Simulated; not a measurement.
```yaml
crystal:
  periodic: [false, false, false]
  atoms:
    - {symbol: C, position_ang: [-0.166332, 1.390147, -0.428270]}
    - {symbol: Ga, position_ang: [0.198948, -0.413670, 0.215932]}
    - {symbol: Cl, position_ang: [1.985619, -0.781879, 1.362616]}
    - {symbol: Se, position_ang: [-1.135133, -2.278033, -0.132958]}
    - {symbol: H, position_ang: [-1.097738, 1.428014, -0.992800]}
    - {symbol: H, position_ang: [-0.230701, 2.071571, 0.422094]}
    - {symbol: H, position_ang: [0.656512, 1.720303, -1.065055]}
    - {symbol: H, position_ang: [-0.211174, -3.136462, 0.618432]}
basis:
  gaussian: {orbitals: STO-3G, final_grid: {core_spheres: 1, valence_spheres: 1, degree: 5}}
hamiltonian: {xc: {name: PBE}}
accuracy: high
output: {forces: true}
```

```sh
$ dft run in.yaml --threads 4 --pin off --events-out ev --progress --plain --max-ram 10444MiB
```

Shortened log:

```
Functional definition: PBE
885 factors; integrals over basis functions are off by at most 2.3e-8 eV
mean field evaluation 1: about -128764.7719 eV, gradient 2.7e2 eV
mean field evaluation 2: about -129551.1506 eV, gradient 1.5e2 eV
mean field evaluation 4: about -129823.1355 eV, gradient 5.4e1 eV
mean field evaluation 8: about -129823.1358 eV, gradient 5.4e1 eV
mean field evaluation 16: about -129799.0095 eV, gradient 2.1e-5 eV
mean field -129799.00954176 eV, -4770.0256197311 hartree, gradient 1.8e-8 eV, S^2 0.000000; 3 other end points of the search recorded, 0 dependent functions left out
reference -129799.00954645 eV, -4770.0256199034 hartree; 46, 46 occupied and 8, 8 virtual orbitals, 885 factors
Total energy: -129799.00954645 eV, -4770.0256199034 hartree
Atom 0 at    -0.166332     1.390147    -0.428270 Å, force    -0.277162    11.851467    -2.996646 eV/Å
Atom 1 at     0.198948    -0.413670     0.215932 Å, force    -7.922874    -0.430080    -4.598840 eV/Å
Atom 2 at     1.985619    -0.781879     1.362616 Å, force     4.837478    -3.268954     3.647804 eV/Å
Atom 3 at    -1.135133    -2.278033    -0.132958 Å, force     3.957123    -1.720823     2.751660 eV/Å
Atom 4 at    -1.097738     1.428014    -0.992800 Å, force     5.077026     0.124984     3.000202 eV/Å
Atom 5 at    -0.230701     2.071571     0.422094 Å, force    -0.328659    -3.540838    -3.920708 eV/Å
Atom 6 at     0.656512     1.720303    -1.065055 Å, force    -4.212690    -2.028021     2.552404 eV/Å
Atom 7 at    -0.211174    -3.136462     0.618432 Å, force    -1.130242    -0.987734    -0.435875 eV/Å
Dipole moment:    -0.438421    -0.168959    -0.220201 e Å
```

(1) Something in this input is off. What?

Results:

(1) The integration grid is far too coarse. The run converged. The result belongs to that input, not to the molecule as meant.
